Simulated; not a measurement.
Calculated with an electronic-structure code (gas phase, PBE0-D4/def2-TZVP geometries, no zero-point term in ΔE). CCSD(T)/CBS is the MP2 limit (def2-TZVPP, def2-QZVPP) plus CCSD(T) − MP2 in def2-TZVPP, frozen cores. Functionals use def2-TZVPP. Elements past krypton have def2 core potentials. For Sn outer-core shells are correlated without core-valence functions, which leaves a few kJ/mol of doubt a bond. Each species was taken in one conformer, which may not be the lowest.

Consider the ligand exchange at the Sn–C bond: `C#C[CH](Cl)[SnH3]` + `O[SiH2][SiH3]` → `[SiH3][SiH2][O][SnH3]` + `C#CCCl`.

`C#C[CH](Cl)[SnH3]`:

```xyz
10

C     0.681    2.240    0.718
C     0.499    1.053    0.777
C     0.268   -0.360    0.778
Cl   -0.909   -0.851    2.047
Sn   -0.508   -1.003   -1.159
H     0.847    3.290    0.679
H     1.186   -0.908    0.990
H    -1.980   -0.186   -1.393
H    -0.726   -2.691   -1.087
H     0.640   -0.584   -2.349
```

`O[SiH2][SiH3]`:

Cartesian coordinates in Å:
```
O -1.046 -1.494 0.983
Si -0.518 -0.782 -0.414
Si 0.630 1.226 -0.017
H -0.388 -1.722 1.640
H 0.378 -1.695 -1.182
H -1.741 -0.535 -1.218
H 1.126 1.792 -1.302
H 1.804 0.979 0.868
H -0.246 2.232 0.643
```

`[SiH3][SiH2][O][SnH3]`:

```xyz
12

Si   -0.117    2.568   -0.099
Si   -0.779    0.339    0.180
O     0.501   -0.636   -0.096
Sn    0.824   -2.574   -0.080
H     0.376    2.808   -1.483
H     0.970    2.925    0.854
H    -1.274    3.474    0.150
H    -1.906    0.030   -0.753
H    -1.318    0.145    1.562
H     2.468   -2.715   -0.485
H     0.472   -3.113    1.498
H    -0.216   -3.251   -1.248
```

`C#CCCl`:

Cartesian coordinates in Å:
```
C -1.048 -1.027 0.935
C -0.346 -0.344 0.245
C 0.493 0.470 -0.602
Cl 1.508 1.604 0.340
H -1.671 -1.631 1.552
H 1.172 -0.148 -1.189
H -0.108 1.075 -1.281
```

```
                species  ωB97X-V energy (Eh)
    `C#C[CH](Cl)[SnH3]`           -791.65794
        `O[SiH2][SiH3]`           -657.78283
`[SiH3][SiH2][O][SnH3]`           -873.26458
               `C#CCCl`           -576.19838
```

Question: Work out ΔE.

Answer: ΔE = (-873.26458) + (-576.19838) − (-791.65794) − (-657.78283) = -0.02219 Eh = -13.9 kcal/mol. CCSD(T)/CBS gives -13.1 kcal/mol.

Largest T1 diagnostic among the species: 0.014.

In def2-TZVPP, CCSD(T) changes the Hartree–Fock value by +6.2 kcal/mol (the triples alone add +0.8 kcal/mol) and MP2 changes it by +7.4 kcal/mol. From PBE to PBE0 (25 % exact exchange), in def2-TZVPP and without D4, ΔE moves by −0.8 kcal/mol. The D4 term adds +0.9 kcal/mol with B3LYP and +0.4 kcal/mol with PBE0; it sums over pairs of atoms, weighted by their polarisabilities, and B3LYP, whose exchange is more repulsive, gets the larger term.

B3LYP here is the variant with VWN-RPA as its local correlation; programs differ in this.

Wall-clock times of runs on species here (7 to 12 atoms): PBE0-D4/def2-TZVPP single point (4 runs), 1.2 to 4.2 s each on 2 to 4 threads; wB97X-V/def2-TZVPP single point (4 runs), 3 to 11 s each on 2 to 4 threads; MP2/def2-QZVPP single point (4 runs), 8.5 to 29 s each on 2 to 4 threads; PBE0-D4/def2-TZVP relaxation (4 runs), 9.5 to 35 s each on 2 to 4 threads; PBE0-D4/def2-TZVP vibrational analysis (2 runs), 43 to 80 s each on 2 threads; CCSD(T)/def2-TZVPP single point (4 runs), 2.4 s to 5.3 min each on 2 to 4 threads, plus one NVIDIA H100 GPU for one of the runs. They ran on various AMD EPYC, Arm Neoverse and Intel Xeon processors (where recorded). Some hosts and some GPUs were shared, and the program was a development build.
